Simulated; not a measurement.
Br3+, configuration [Ar] 3d10 4s2 4p2.

All-electron calculation, Dirac Kohn-Sham, XLYP, spin-unpolarised, spherical densities, point nucleus; open shells fill j = l - 1/2 first. Program: a radial shooting solver on a logarithmic mesh with Libxc functionals.

Energy parts (hartree):
| part | energy |
|---|---|
| total | -2604.87561 |
| kinetic | 2671.44969 |
| electron-nucleus | -6246.57082 |
| Hartree | 1062.13268 |
| exchange-correlation | -91.88716 |

Orbitals (lengths in bohr, moments of r in powers of bohr; <r^-3> diverges for s and p1/2; r(max) is where P^2 peaks):
orbital  occ.  eigenvalue (hartree)     <r^2>  <r^-3>      <r>   r(max)  small-component weight
1s1/2       2             -490.8777  0.002460       -  0.04274  0.02791                1.61e-02
2s1/2       2             -65.09696   0.04229       -   0.1893   0.1593                3.18e-03
2p1/2       2             -58.77240   0.03250       -   0.1627   0.1252                3.18e-03
2p3/2       4             -57.02459   0.03395    1300   0.1666   0.1284                3.10e-03
3s1/2       2             -10.13911    0.3495       -   0.5511   0.4839                7.67e-04
3p1/2       2              -7.94005    0.3630       -   0.5565   0.4750                7.16e-04
3p3/2       4              -7.68805    0.3766   189.1   0.5670   0.4837                6.96e-04
3d3/2       4              -3.87120    0.4239   23.97   0.5853   0.4286                5.76e-04
3d5/2       6              -3.83104    0.4297   23.18   0.5893   0.4313                5.71e-04
4s1/2       2              -1.98536     2.712       -    1.547    1.367                1.36e-04
4p1/2       2              -1.47787     3.511       -    1.754    1.520                1.07e-04
4p3/2       0              -1.45090     3.619   20.39    1.781    1.545                1.05e-04
4d3/2       0              -0.77286     7.353   1.480    2.528    2.143                5.55e-05
4d5/2       0              -0.77043     7.404   1.441    2.537    2.153                5.53e-05
5s1/2       0              -0.72845     13.58       -    3.488    3.338                3.93e-05

The highest occupied level is 4p1/2 at -40.215 eV. Summed over all electrons, <r^2> = 19.94 bohr^2, which gives a Langevin (diamagnetic) susceptibility term of -15.8 x 10^-6 cm^3/mol.

Run time: the run behind this took 0.17 s of wall time on one thread of Arm Neoverse N1. The host was shared with other jobs, which can slow a run.
